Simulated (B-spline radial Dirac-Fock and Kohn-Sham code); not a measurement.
# EELS cross sections of the Rb M1 edge

System: neutral rubidium in the configuration 1s2 2s2 2p6 3s2 3p6 3d10 4s2 4p6 5s1. Calculated with a B-spline atomic structure program, using the first Born approximation with generalised oscillator strengths from a Dirac-Hartree-Slater potential (longitudinal and transverse terms; continuum final states only, so no white lines or fine structure). The edge is taken at 326.7 eV (tabulated value).

Generalised oscillator strength df/dE of the whole subshell in 10⁻³ per eV, against momentum transfer:

| q (1/a₀) | 3 eV above | 15 eV above | 30 eV above | 100 eV above |
| --- | --- | --- | --- | --- |
| 0.0400 | 1.57 | 1.75 | 1.70 | 1.41 |
| 0.0527 | 1.57 | 1.75 | 1.70 | 1.41 |
| 0.0695 | 1.57 | 1.75 | 1.70 | 1.41 |
| 0.0916 | 1.57 | 1.75 | 1.70 | 1.41 |
| 0.121 | 1.57 | 1.75 | 1.70 | 1.42 |
| 0.159 | 1.57 | 1.75 | 1.70 | 1.42 |
| 0.210 | 1.57 | 1.75 | 1.70 | 1.42 |
| 0.277 | 1.58 | 1.75 | 1.69 | 1.42 |
| 0.365 | 1.59 | 1.74 | 1.69 | 1.42 |
| 0.481 | 1.60 | 1.74 | 1.69 | 1.43 |
| 0.634 | 1.62 | 1.72 | 1.68 | 1.44 |
| 0.836 | 1.64 | 1.70 | 1.67 | 1.45 |
| 1.10 | 1.66 | 1.65 | 1.64 | 1.48 |
| 1.45 | 1.64 | 1.56 | 1.59 | 1.54 |
| 1.91 | 1.51 | 1.40 | 1.50 | 1.63 |
| 2.52 | 1.24 | 1.17 | 1.35 | 1.77 |
| 3.33 | 0.943 | 0.964 | 1.16 | 1.90 |
| 4.39 | 0.851 | 0.877 | 1.01 | 1.79 |
| 5.78 | 0.811 | 0.730 | 0.789 | 1.27 |
| 7.62 | 0.457 | 0.351 | 0.373 | 0.556 |
| 10.0 | 0.0964 | 0.0647 | 0.0696 | 0.105 |
| 13.2 | 0.00223 | 0.00161 | 0.00181 | 0.00321 |
| 17.5 | 0.00204 | 0.00142 | 0.00145 | 0.00167 |
| 23.0 | 0.00105 | 0.000800 | 0.000837 | 0.00104 |
| 30.3 | 0.000100 | 8.69e-05 | 9.17e-05 | 0.000115 |
| 40.0 | 4.09e-07 | 2.72e-07 | 2.91e-07 | 4.01e-07 |

As q goes to zero the values tend to the optical oscillator strength. At 100 eV above the edge the largest value on this grid is at q = 3.33 per a₀; a free electron at rest would take up the loss of 427 eV at q = 5.60 per a₀, where the Bethe ridge forms once the loss is well above the edge energy.
